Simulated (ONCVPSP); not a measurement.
Pseudopotential generation for barium: ONCV, LDA (Perdew-Wang 92), fully relativistic.

```json
{
  "Element": "Ba (Z = 56)",
  "Generator": "ONCVPSP 4.0.1",
  "Type": "optimised norm-conserving Vanderbilt (ONCV)",
  "Functional": "LDA (Perdew-Wang 92)",
  "Relativity": "fully relativistic",
  "Frozen core": "[Kr] 4d10",
  "Valence charge": "10",
  "Reference configuration": "5s2 5p6 6s1 (charge +1)",
  "Partial waves": "5s+6s: rc 0.75 bohr, ncon 4, nbas 8, qcut 19.3 1/bohr, 2 projectors; 5p: rc 2.10 bohr, ncon 4, nbas 7, qcut 3.3 1/bohr, 2 projectors, debl 3.4 Ha; d scattering state at 0.03 Ha: rc 1.65 bohr, ncon 4, nbas 8, qcut 6 1/bohr, 2 projectors, debl 1.1 Ha",
  "Local potential": "polynomial inside 0.55 bohr (lpopt 5, dvloc0 -1 Ha)",
  "Core correction": "polynomial model core, fcfact 0.7"
}
```

Open shells are filled in proportion to 2j + 1.

All-electron outer shells of the reference configuration (LDA (PZ), scalar-relativistic, ld1.x):

```
shell  level (eV)  outermost node (bohr)  outermost maximum (bohr)
   5s      -39.54                   0.80                      1.47
   5p      -24.49                   0.86                      1.67
   6s       -7.82                   1.95                      3.81
```

(1) Does this generation succeed?

Results:

(1) No. ONCVPSP 4.0.1 stopped with "ERROR pspot: first pseudo wave function has node, program will stop": the optimised pseudo-wave of the first projector has a node, so the radial equation cannot be inverted for a potential. The 5s radius of 0.75 bohr lies inside the outermost node of the all-electron wave at 0.80 bohr. It happened in the s channel.

The ONCVPSP run behind this lasted 0.33 s of wall time on one thread (processor not recorded).
